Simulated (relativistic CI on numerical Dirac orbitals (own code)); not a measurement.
# Electric-dipole transitions in Fl LXI

Method of calculation: Dirac-Coulomb-Breit CI, KLI orbitals optimised for each configuration, model QED (radiative potential, 1s self-energy scaled to tabulated hydrogen-like ionisation energies up to Z = 110 and extrapolated), unscaled Slater integrals (own radial code, finite nucleus).

CI space (outside the closed core [Ar] 3d10 4p6): 4s2 4d10 4f8, 4s2 4d9 4f9, 4s2 4d8 4f10, 4s2 4d10 4f7 5s, 4s2 4d10 4f6 5s2, 4s 4d10 4f9, 4s2 4d10 4f7 6s, 4d10 4f10, 4s2 4d10 4f7 7s, 4s 4d10 4f7 5s2. Levels of other configurations are missing.

| λ vac (nm) | Lower | Upper | A (s⁻¹) | log gf | S velocity/length |
| --- | --- | --- | --- | --- | --- |
| 2.2441 | 4s2 4d10 4f8 3F_4 [2] | 4s2 4d9 4f9 3D°_3 [385] | 2.09e+12 | 0.04 | 0.94 |
| 2.2459 | 4s2 4d10 4f8 3F_4 [2] | 4s2 4d9 4f9 3D°_3 [383] | 4.42e+12 | 0.37 | 0.93 |
| 2.2485 | 4s2 4d10 4f8 3H_6 [1] | 4s2 4d9 4f9 3G°_5 [370] | 5.80e+12 | 0.68 | 0.88 |
| 2.2540 | 4s2 4d10 4f8 3H_6 [1] | 4s2 4d9 4f9 3G°_5 [364] | 2.76e+12 | 0.36 | 0.89 |
| 2.2704 | 4s2 4d10 4f8 3H_6 [1] | 4s2 4d9 4f9 5G°_6 [350] | 4.08e+11 | -0.39 | 0.99 |
| 2.2750 | 4s2 4d10 4f8 3H_6 [1] | 4s2 4d9 4f9 3H°_6 [343] | 2.48e+12 | 0.40 | 1.01 |
| 2.2782 | 4s2 4d10 4f8 3P_2 [3] | 4s2 4d9 4f9 3D°_3 [383] | 8.99e+11 | -0.31 | 1.10 |
| 2.2825 | 4s2 4d10 4f8 3P_2 [3] | 4s2 4d9 4f9 3D°_1 [376] | 3.13e+12 | -0.13 | 0.97 |
| 2.2829 | 4s2 4d10 4f8 3H_6 [1] | 4s2 4d9 4f9 3H°_6 [340] | 3.99e+12 | 0.61 | 1.01 |
| 2.2928 | 4s2 4d10 4f8 3F_4 [2] | 4s2 4d9 4f9 3D°_3 [338] | 1.12e+12 | -0.21 | 0.88 |
| 2.3094 | 4s2 4d10 4f8 3F_4 [2] | 4s2 4d9 4f9 5F°_4 [328] | 3.46e+12 | 0.40 | 0.99 |
| 2.3111 | 4s2 4d10 4f8 3F_4 [2] | 4s2 4d9 4f9 5F°_4 [327] | 2.52e+12 | 0.26 | 1.01 |
| 2.3265 | 4s2 4d10 4f8 3P_2 [3] | 4s2 4d9 4f9 3D°_3 [338] | 2.92e+12 | 0.22 | 1.03 |
| 2.3307 | 4s2 4d10 4f8 3P_2 [3] | 4s2 4d9 4f9 3D°_2 [335] | 4.75e+12 | 0.29 | 1.00 |
| 2.3422 | 4s2 4d10 4f8 3F_4 [2] | 4s2 4d9 4f9 3G°_5 [321] | 3.39e+12 | 0.49 | 1.08 |
| 2.3796 | 4s2 4d10 4f8 3H_6 [1] | 4s2 4d9 4f9 3I°_7 [315] | 1.65e+12 | 0.32 | 1.12 |
| 2.4407 | 4s2 4d10 4f8 3M_10 [9] | 4s2 4d9 4f9 3N°_11 [374] | 9.62e+11 | 0.30 | 1.27 |
| 2.4430 | 4s2 4d10 4f8 3H_6 [1] | 4s2 4d9 4f9 5H°_7 [308] | 8.81e+11 | 0.07 | 1.19 |
| 2.4432 | 4s2 4d10 4f8 7F_6 [6] | 4s2 4d9 4f9 5I°_7 [352] | 5.11e+11 | -0.16 | 1.15 |
| 2.4544 | 4s2 4d10 4f8 3K_8 [12] | 4s2 4d9 4f9 3L°_9 [380] | 6.53e+11 | 0.05 | 1.19 |

Terms are leading LS components. Brackets give the number of a level in order of energy, since labels repeat. The list gives strong lines, with weight on those to low levels, among the lowest 400 of 9810 levels, so that lines to higher ones, which can be the strongest, are missing. Levels whose partners in the same complex of configurations lie outside the list can be far off, and so can their lines. Rates are taken at the computed energies, electric ones in the length gauge. A velocity-to-length ratio far from 1 marks an uncertain rate.

At this charge energies of transitions that change n are usually good to better than 1 %, and those within a shell (Δn = 0) to a few per cent.

LS names give the leading component of a level, which can be under half, so a name can repeat, a term be missing and a line seem to break the LS rules.

Run time: the calculation behind this needed 24 s (wall time) on one thread (processor not recorded).
